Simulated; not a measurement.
Geometry optimisation, RKS PBE/def2-SVP.

Input file:

```yaml
crystal:
  periodic: [false, false, false]
  atoms:
    - { symbol: Ta, position_ang: [0.0, 0.0, 0.0] }
    - { symbol: O, position_ang: [2.37, 0.0, 0.0] }
    - { symbol: H, position_ang: [2.7071, -0.5308, 0.7903] }
    - { symbol: O, position_ang: [0.0, 0.0, 2.02] }
    - { symbol: H, position_ang: [-0.2547, -0.9174, 2.3571] }
    - { symbol: O, position_ang: [0.0, 0.0, -2.02] }
    - { symbol: H, position_ang: [-0.6343, -0.71, -2.3571] }
    - { symbol: O, position_ang: [-1.01, 1.7493, 0.0] }
    - { symbol: H, position_ang: [-1.4859, 1.8638, 0.8834] }
    - { symbol: O, position_ang: [-1.01, -1.7493, 0.0] }
    - { symbol: H, position_ang: [-1.6563, -1.7655, 0.776] }
    - { symbol: F, position_ang: [0.7032, 1.7429, 1.2003] }
    - { symbol: H, position_ang: [1.8595, 1.1325, 0.7799] }
basis:
  gaussian: { orbitals: def2-SVP }
hamiltonian:
  xc: pbe
relax:
  f_tol: 0.15
  max_steps: 25
  restrain:
    - { distance: [0, 11], at: 1.93, k: 30.0 }
    - { distance: [12, 1], at: 1.01, k: 30.0 }
    - { distance: [0, 1], at: 3.22, k: 30.0 }
    - { distance: [12, 11], at: 2.12, k: 30.0 }
```

Launched with:

```bash
$ dft run input.yaml --threads 4 --pin off --max-ram 5120MiB --backend cpu --events-out ev --progress --plain --runs-dir out
```

Q: Where does it end, and by what steps?

A: It did not converge within its limit. The restraints hold the end off the free minimum; the threshold counts their pulls, which the force column leaves out. Restrained pairs: Ta1–F12 (2.23 → 1.94 Å), O2–H13 (1.47 → 0.99 Å), Ta1–O2 (2.37 → 3.23 Å), F12–H13 (1.37 → 2.12 Å). After 24 steps the energy has fallen by 4.460 eV (the restraints' own energy left out); H7 moved furthest, 2.21 Å.

```tsv
step	energy less start (eV)	largest force component (eV/Å)	accepted
0	0.0000	5.543	yes
1	-0.2404	4.227	yes
2	-0.6971	5.237	yes
3	-1.7147	3.879	yes
4	-2.6153	1.770	yes
5	-3.2468	1.690	yes
6	-3.6852	1.085	yes
7	-3.9554	1.167	yes
8	-4.1028	0.763	yes
9	-4.1443	0.599	yes
10	-4.1784	0.641	yes
11	-4.1688	0.927	no
12	-4.2036	0.582	yes
13	-4.2213	0.591	yes
14	-4.2481	0.598	yes
15	-4.2596	0.656	yes
16	-4.2797	0.821	yes
17	-4.3355	0.621	yes
18	-4.3731	0.611	yes
19	-4.4072	0.690	yes
20	-4.4319	0.620	yes
21	-4.4335	1.069	yes
22	-4.4505	0.574	yes
23	-4.4061	0.879	no
24	-4.4603	0.482	yes
```

```xyz
13
Properties=species:S:1:pos:R:3
Ta -0.504 0.103 0.320
O 2.661 0.120 -0.297
H 2.603 -0.427 0.513
O 0.559 -0.648 1.771
H 0.289 -1.476 2.207
O 0.241 -0.269 -1.385
H 1.242 -0.216 -1.306
O -2.042 1.306 0.358
H -1.847 2.260 0.420
O -1.805 -1.299 0.435
H -2.739 -1.372 0.685
F 0.506 1.727 0.629
H 2.424 1.007 0.078
```

Run time: 54 s on 4 threads of Arm Neoverse V1 (shared host), peak memory 0.21 GiB.
